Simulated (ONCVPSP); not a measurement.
# LDA (Perdew-Wang 92) ONCV dataset for Fm, scalar-relativistic all-electron reference.

- Element: Fm (Z = 100)
- Generator: ONCVPSP 4.0.1
- Type: optimised norm-conserving Vanderbilt (ONCV)
- Functional: LDA (Perdew-Wang 92)
- Relativity: scalar-relativistic
- Frozen core: [Xe] 4f14 5d10 5f11
- Valence charge: 11
- Reference configuration: 6s2 6p6 6d1 7s2
- Partial waves: 6s+7s: rc 2.10 bohr, ncon 4, nbas 7, qcut 5.6 1/bohr, 2 projectors; 6p: rc 2.05 bohr, ncon 3, nbas 7, qcut 8.6 1/bohr, 1 projector; 6d: rc 3.55 bohr, ncon 4, nbas 9, qcut 3.5 1/bohr, 2 projectors, debl 3.4 Ha
- Local potential: polynomial inside 1.60 bohr (lpopt 4, dvloc0 6 Ha)
- Core correction: Teter function fitted to the true core (icmod 2), fcfact 0.45

Poles of the logarithmic derivatives, all-electron (AE) and pseudo (PS). s: poles at -2.2, 3.9 (AE) and -2.2, 3.7 (PS) Ha. p: poles at -0.4 (AE) and -0.4 (PS) Ha. d: poles at 0.1, 1.9, 4.7 (AE) and 0.1, 2.0, 4.8 (PS) Ha. Test radii: s 2.13, p 2.08, d 3.61 bohr.

- Cutoffs needed: 21 Ha and 25 Ha (the cutoffs (Ha) at which the residual kinetic energy of the hardest occupied pseudo-wave falls to 1 and 0.1 mHa per electron)
- Ghost test: no bound ghost flagged; no localised positive-energy state flagged
- Configuration tests: 1 of 4 tests not solved or not reliable
- rms error of d²Exc/dni dnj: 10.07 mHa without and 3.11 mHa with the model core

The ONCVPSP run behind this took 4.7 s of wall time on one thread (processor not recorded).
